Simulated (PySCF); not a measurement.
# Hf(C5H4B(OH)2)Cl3: computed shieldings and shifts

Hf(C5H4B(OH)2)Cl3, C5H6BCl3HfO2, point group C1.

Bonds: Hf1-C2, Hf1-C6, Hf1-C7, Hf1-C8, Hf1-C9, Hf1-Cl16, Hf1-Cl17, Hf1-Cl18, C2-B3, C2-C6, C2-C9, B3-O4, B3-O5, C6-C7, C7-C8, C8-C9. O4 carries H10; O5 carries H11; C6 carries H12; C7 carries H13; C8 carries H14; C9 carries H15.

GIAO calculations in PySCF on the PBE0-D3(BJ)/def2-SVP structure: isolated species, scalar relativity only through the core potential, equivalent atoms averaged; basis pcSseg-1 (def2-TZVP on Hf).

Problem. Give the isotropic shieldings (ppm) with B3LYP, PBE0.

Solution. 
| atoms | environment | B3LYP | PBE0 |
| --- | --- | --- | --- |
| Cl16/Cl17/Cl18 | chlorine bonded to Hf | 546 | 570 |
| O4/O5 | oxygen bonded to B, H | 214.2 | 216.3 |
| C6/C9 | carbon bonded to 2 C, Hf, H | 51.0 | 57.0 |
| C2 | carbon bonded to 2 C, B, Hf | 53.9 | 60.4 |
| C7/C8 | carbon bonded to 2 C, Hf, H | 53.9 | 59.8 |
| B3 | boron bonded to C, 2 O | 73.1 | 76.2 |
| H12/H15 | hydrogen on a carbon bonded to 2 C, Hf | 24.37 | 24.14 |
| H13/H14 | hydrogen on a carbon bonded to 2 C, Hf | 24.73 | 24.49 |
| H10/H11 | hydrogen on an oxygen bonded to B | 28.10 | 27.90 |
| HOMO–LUMO gap (eV) | – | 5.65 | 6.07 |

Problem. And the chemical shifts, against references computed in the same way?

Solution. 
```
         atoms  nucleus, reference  B3LYP   PBE0
Cl16/Cl17/Cl18           35Cl, HCl    385    373
         O4/O5            17O, H2O  119.8  118.3
         C6/C9            13C, TMS  128.2  127.4
            C2            13C, TMS  125.4  124.0
         C7/C8            13C, TMS  125.3  124.6
            B3       11B, BF3·OEt2   24.8   24.5
       H12/H15             1H, TMS   7.01   7.13
       H13/H14             1H, TMS   6.66   6.78
       H10/H11             1H, TMS   3.28   3.37
```

Problem. Which part of the shielding of Cl16/Cl17/Cl18 depends on the functional?

Solution. Diamagnetic: B3LYP 1150, PBE0 1150 ppm; paramagnetic: B3LYP -605, PBE0 -579 ppm. The diamagnetic part, set mainly by inner electrons, hardly moves; the paramagnetic part goes with low-lying magnetically allowed excitations and carries the spread.

Hf is described by an effective core potential, so it has no shielding of its own here; spin–orbit effects on the atoms bonded to it, which can be large, are absent, and the values of these neighbours are rough. Experimental scales use liquid or dissolved standards, which lie at an offset from isolated H2O (liquid H2O: subtract about 36 ppm).

Wall times with 18 atoms in the input: B3LYP/pcSseg-1 Hf:def2-TZVP NMR shielding, 94 s; PBE0/pcSseg-1 Hf:def2-TZVP NMR shielding, 2.1 min. They ran on one thread of Arm Neoverse V1. This isn't a like-for-like benchmark. The hosts were shared with other jobs, which can slow a run.
